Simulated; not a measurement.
One change: `C[O][SnH]([CH3])[NH2]` becomes `C[O][SnH]([NH2])[O]C`.

PBE0-D4/def2-TZVP geometries, multiplicity 1. Each molecule was computed in one conformer, which needn't be the lowest.

Elements past krypton have def2 core potentials.

```tsv
property	`C[O][SnH]([CH3])[NH2]`
LUMO energy (ωB97M-V/def2-TZVPP) / eV	1.67
size of the dipole moment (PBE/def2-TZVPP) / D	0.97
HOMO energy (PBE0/def2-TZVPP) / eV	-7.21
HOMO energy (PBE/def2-TZVPP) / eV	-5.66
HOMO–LUMO gap (PBE0/def2-TZVPP) / eV	7.36
HOMO–LUMO gap (B3LYP/def2-TZVPP) / eV	6.78
```

(1) What does the change do to each property? (Best estimate.)

## Answers

(1) The calculation gave: 
```json
{"property": "LUMO energy (ωB97M-V/def2-TZVPP) / eV", "`C[O][SnH]([NH2])[O]C`": "1.37", "shift": "-0.30"}
{"property": "size of the dipole moment (PBE/def2-TZVPP) / D", "`C[O][SnH]([NH2])[O]C`": "1.41", "shift": "0.44"}
{"property": "HOMO energy (PBE0/def2-TZVPP) / eV", "`C[O][SnH]([NH2])[O]C`": "-7.55", "shift": "-0.34"}
{"property": "HOMO energy (PBE/def2-TZVPP) / eV", "`C[O][SnH]([NH2])[O]C`": "-5.98", "shift": "-0.32"}
{"property": "HOMO–LUMO gap (PBE0/def2-TZVPP) / eV", "`C[O][SnH]([NH2])[O]C`": "7.16", "shift": "-0.20"}
{"property": "HOMO–LUMO gap (B3LYP/def2-TZVPP) / eV", "`C[O][SnH]([NH2])[O]C`": "6.57", "shift": "-0.21"}
```

With PBE0 the HOMO falls by 0.34 eV and the LUMO falls by 0.54 eV, so the gap narrows by about 0.20 eV. PBE moves the HOMO by -0.32 eV and ωB97M-V by -0.33 eV. Dipoles are sizes alone; their direction can turn.

B3LYP here is the variant with VWN-RPA as its local correlation; programs differ in this.

Positive LUMOs are unbound, so they and the gaps depend on the basis.

Wall times of runs on species here (14 to 15 atoms): PBE0-D4/def2-TZVPP single point (2 runs), 1.8 to 6 s each; wB97M-V/def2-TZVPP single point (2 runs), 3 to 7.5 s each; PBE0-D4/def2-TZVP relaxation (2 runs), 28 to 36 s each. They ran on one NVIDIA H100 GPU, with 2 threads of AMD EPYC 7R13. The hosts and some GPUs were shared with other jobs. The program was a development build.
